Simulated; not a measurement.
Start from `[CH3][SnH]([OH])[OH]` and change one atom or group to get `[CH3][SnH]([OH])[SH]`.

PBE0-D4/def2-TZVP geometries, multiplicity 1. Each molecule was computed in one conformer, which needn't be the lowest.

Elements past krypton have def2 core potentials.

```tsv
property	`[CH3][SnH]([OH])[OH]`
HOMO–LUMO gap (PBE0/def2-TZVPP) / eV	8.05
ideal-gas entropy at 298 K and 1 bar (rigid rotor, harmonic PBE0-D4/def2-TZVP) / J/(mol·K)	366
HOMO energy (PBE0/def2-TZVPP) / eV	-8.21
HOMO–LUMO gap (PBE/def2-TZVPP) / eV	5.49
LUMO energy (B3LYP/def2-TZVPP) / eV	-0.53
size of the dipole moment (B3LYP/def2-TZVPP) / D	1.17
```

Question: Give the same properties after the change, and the shifts. (An estimate is asked.)

Answer: the program gave:
| property | `[CH3][SnH]([OH])[SH]` | shift |
| --- | --- | --- |
| HOMO–LUMO gap (PBE0/def2-TZVPP) / eV | 7.01 | -1.04 |
| ideal-gas entropy at 298 K and 1 bar (rigid rotor, harmonic PBE0-D4/def2-TZVP) / J/(mol·K) | 381 | 15 |
| HOMO energy (PBE0/def2-TZVPP) / eV | -7.38 | 0.83 |
| HOMO–LUMO gap (PBE/def2-TZVPP) / eV | 4.82 | -0.67 |
| LUMO energy (B3LYP/def2-TZVPP) / eV | -0.69 | -0.16 |
| size of the dipole moment (B3LYP/def2-TZVPP) / D | 1.19 | 0.02 |

With PBE0 the HOMO rises by 0.83 eV and the LUMO falls by 0.21 eV, so the gap narrows by about 1.04 eV. PBE moves the HOMO by 0.47 eV and ωB97M-V by 0.97 eV. Dipoles are sizes alone; their direction can turn. Modes under 60 cm⁻¹, often nearly free rotors, make the harmonic entropy too high.

B3LYP here is the variant with VWN-RPA as its local correlation; programs differ in this.

Positive LUMOs are unbound, so they and the gaps depend on the basis.

Wall-clock times of runs on species here (10 atoms): PBE0-D4/def2-TZVPP single point (2 runs), 2.2 to 4.3 s each; B97M-V/def2-TZVPP single point (2 runs), 7.5 to 8 s each; wB97M-V/def2-TZVPP single point (2 runs), 8.5 to 17 s each; PBE0-D4/def2-TZVP relaxation (2 runs), 83 s to 2.9 min each; PBE0-D4/def2-TZVP vibrational analysis (2 runs), 1.7 to 3.1 min each. They ran on 4 threads of Intel Xeon Platinum 8259CL (where recorded). Some hosts were shared, and the program was a development build.
